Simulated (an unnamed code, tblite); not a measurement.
Removing and adding an electron: MoO octamethylporphyrin (C₂₈H₂₈MoN₄O). Total charge 0; singlet. Geometry: PBE-D4/def2-SVP. The unnamed code, gas phase; energy differences of separate SCF runs; the oxidised species was run as a doublet alone; the reduced species was run as a doublet alone.

```xyz
62

C    -0.713   -0.311   -5.606
C    -1.034    0.036   -4.188
C    -2.078    0.803   -3.701
C    -3.162    1.500   -4.459
C    -1.938    0.825   -2.255
C    -2.815    1.456   -1.375
C    -2.680    1.509    0.019
N    -1.650    0.937    0.747
C    -1.877    1.288    2.067
C    -1.036    0.978    3.145
C     0.162    0.270    3.069
N     0.661   -0.302    1.912
C     1.843   -0.929    2.271
C     2.742   -1.532    1.385
C     2.633   -1.600   -0.011
N     1.543   -1.148   -0.729
C     1.829   -1.381   -2.061
C     0.970   -1.058   -3.120
C    -0.249   -0.376   -3.035
N    -0.828    0.094   -1.866
C     3.130   -2.001   -2.194
C     3.758   -2.404   -3.490
C     3.635   -2.140   -0.905
C     4.935   -2.738   -0.471
C     2.080   -0.780    3.698
C     3.255   -1.343    4.431
C     1.038   -0.013    4.193
C     0.803    0.455    5.593
C    -3.087    2.077    2.182
C    -3.623    2.639    3.461
C    -3.590    2.217    0.897
C    -4.805    2.964    0.446
H    -1.447    0.125   -6.310
H     0.291    0.059   -5.904
H    -0.710   -1.410   -5.767
H    -4.170    1.164   -4.135
H    -3.127    2.599   -4.306
H    -3.085    1.313   -5.547
H    -3.685    1.964   -1.812
H    -1.345    1.337    4.137
H     3.660   -1.947    1.826
H     1.311   -1.325   -4.130
H     4.721   -2.926   -3.333
H     3.101   -3.087   -4.069
H     3.959   -1.525   -4.140
H     5.539   -3.074   -1.336
H     5.551   -2.013    0.101
H     4.782   -3.619    0.187
H     3.206   -1.121    5.514
H     4.214   -0.929    4.051
H     3.316   -2.446    4.319
H     0.723    1.561    5.646
H    -0.143    0.045    6.008
H     1.622    0.147    6.271
H    -2.915    3.362    3.920
H    -3.804    1.844    4.214
H    -4.581    3.171    3.303
H    -5.523    2.300   -0.080
H    -5.341    3.424    1.298
H    -4.546    3.780   -0.261
Mo   -0.343   -0.632    0.071
O    -1.085   -2.130    0.214
```

In the def2 sets Mo takes a core potential; there is no spin–orbit coupling. The xTB rows come from tblite. B3LYP takes the VWN-RPA correlation. Single mean-field runs in def2-SVP are fitted with def2-universal-jkfit. HOMO above LUMO, or a gap near zero within one spin, warns that the state may not be the lowest or that an electron is smeared out.

```tsv
level	−HOMO (eV)	vertical IE (eV)	−LUMO (eV)	vertical EA (eV)	HOMO–LUMO gap (eV)	IE − EA (eV)	remarks
GFN1-xTB	9.08	10.95	8.90	7.28	0.18	3.67	–
GFN2-xTB	8.06	9.92	7.91	6.24	0.14	3.67	–
PBE-D4/def2-SVP	3.06	5.14	2.77	1.24	0.29	3.90	HOMO above zero (-1 doublet), gap within one spin near zero (-1 doublet), restricted, untested (singlet), spin-contaminated (⟨S²⟩ 0.89) (-1 doublet)
r2SCAN-D4/def2-SVP	3.17	5.08	2.80	1.29	0.38	3.79	HOMO above zero (-1 doublet), restricted, untested (singlet), spin-contaminated (⟨S²⟩ 0.98) (-1 doublet)
B97M-V/def2-SVP	3.23	5.19	2.77	1.21	0.46	3.98	HOMO above zero (-1 doublet), restricted, untested (singlet)
B3LYP-D4/def2-SVP	3.94	5.38	2.37	1.27	1.58	4.11	HOMO above zero (-1 doublet)
PBE0-D4/def2-SVP	4.23	5.35	2.33	1.31	1.89	4.04	–
BHLYP-D4/def2-SVP	5.70	5.53	1.65	1.23	4.04	4.29	spin-contaminated (⟨S²⟩ 0.86) (-1 doublet)
```

   A HOMO above zero means that the electron is unbound at that level or that self-interaction error raises the level; the energy of removing that electron tells which. Raw xTB energy differences between charge states are shifted by several eV; the methods need an empirical correction for them. Sets without diffuse functions give affinities that are too small.

Wall-clock times with 62 atoms in the input: PBE-D4/def2-SVP single point in the unnamed code (3 runs), 7.5 to 11 s each on one NVIDIA H100 GPU, with 2 threads; B3LYP-D4/def2-SVP single point in the unnamed code (3 runs), 5.5 to 19 s each on one NVIDIA H100 GPU, with 2 threads; r2SCAN-D4/def2-SVP single point in the unnamed code (3 runs), 9 to 14 s each on one NVIDIA H100 GPU, with 2 threads; BHLYP-D4/def2-SVP single point in the unnamed code (3 runs), 6 to 20 s each on one NVIDIA H100 GPU, with 2 threads; PBE0-D4/def2-SVP single point in the unnamed code (3 runs), 4.3 to 17 s each on one NVIDIA H100 GPU, with 2 threads; B97M-V/def2-SVP single point in the unnamed code (3 runs), 11 to 30 s each on one NVIDIA H100 GPU, with 2 threads. They ran on 2 threads of AMD EPYC 7R13, plus one NVIDIA H100 GPU. The hosts and some GPUs were shared, so the times are rough. The unnamed code was a development build.
